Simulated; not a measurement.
trans-Cu(OH)2(SMe2)2 (C₄H₁₄CuO₂S₂). Total charge 0; doublet. Geometry PBE-D4/def2-SVP.

```xyz
23

Cu   -0.095    0.028    0.043
O    -0.846    0.327   -1.641
H    -0.670    1.232   -1.954
S     0.878    2.323    0.224
C     2.493    1.739    0.832
C     0.065    2.669    1.816
H     2.278    0.855    1.474
H     3.012    2.553    1.375
H     3.087    1.448   -0.055
H     0.065    1.715    2.388
H     0.596    3.485    2.344
H    -0.969    2.988    1.587
O     0.523   -0.233    1.786
H     0.430   -1.163    2.062
S    -0.714   -2.370   -0.297
C     0.028   -2.469   -1.958
C    -2.433   -1.983   -0.759
H    -0.140   -1.474   -2.428
H    -0.427   -3.302   -2.529
H     1.108   -2.663   -1.818
H    -2.400   -1.039   -1.346
H    -2.872   -2.826   -1.329
H    -2.995   -1.840    0.183
```

LC-ωPBE has ω = 0.4 bohr⁻¹.

(1) Estimate the α-spin orbital energies around the gap (eV) with LDA (SPW92)/def2-TZVP, PBE-D4/def2-SVP, BLYP-D4/def2-TZVP, r2SCAN-D4/def2-TZVP, LC-ωPBE/def2-TZVP.

## Answers

(1) 
```
orbital  LDA (SPW92)/def2-TZVP  PBE-D4/def2-SVP  BLYP-D4/def2-TZVP  r2SCAN-D4/def2-TZVP  LC-ωPBE/def2-TZVP
 HOMO−5                  -6.33            -5.88              -6.07                -6.52             -11.23
 HOMO−4                  -6.23            -5.81              -5.97                -6.49             -10.60
 HOMO−3                  -6.22            -5.77              -5.95                -6.39             -10.28
 HOMO−2                  -5.94            -5.25              -5.58                -6.02             -10.18
 HOMO−1                  -4.89            -4.28              -4.57                -5.04              -9.46
   HOMO                  -4.25            -3.90              -4.01                -4.49              -8.41
   LUMO                  -0.75            -0.03              -0.43                -0.26               2.24
 LUMO+1                  -0.55            -0.01              -0.24                -0.06               2.67
 LUMO+2                  -0.47             0.18              -0.22                 0.20               2.97
 LUMO+3                  -0.04             0.79               0.24                 0.62               3.36
 LUMO+4                   0.25             1.01               0.53                 0.87               3.76
 LUMO+5                   0.72             1.47               0.93                 1.66               3.90
 β HOMO                  -4.69            -4.11              -4.41                -4.84              -9.30
 β LUMO                  -3.72            -3.17              -3.30                -3.24              -0.45
```

Timing: 5 timed runs behind this (inputs of 23 atoms) needed 6 to 12 s of wall time each (median 10 s), on one NVIDIA H100 GPU, with 2 threads of AMD EPYC 7R13. Among them: r2SCAN-D4/def2-TZVP single point, 6 s; BLYP-D4/def2-TZVP single point, 10 s; PBE-D4/def2-SVP single point, 11 s; LC-wPBE/def2-TZVP single point, 12 s. Launch command: `dft run in.yaml --threads 2 --pin off --events-out ev --progress --plain --max-ram 32768MiB --backend cuda --devices 0, --max-vram 18GiB`. The times give a sense of scale, and aren't a controlled comparison. The hosts and some GPUs were shared, and the program was a development build.
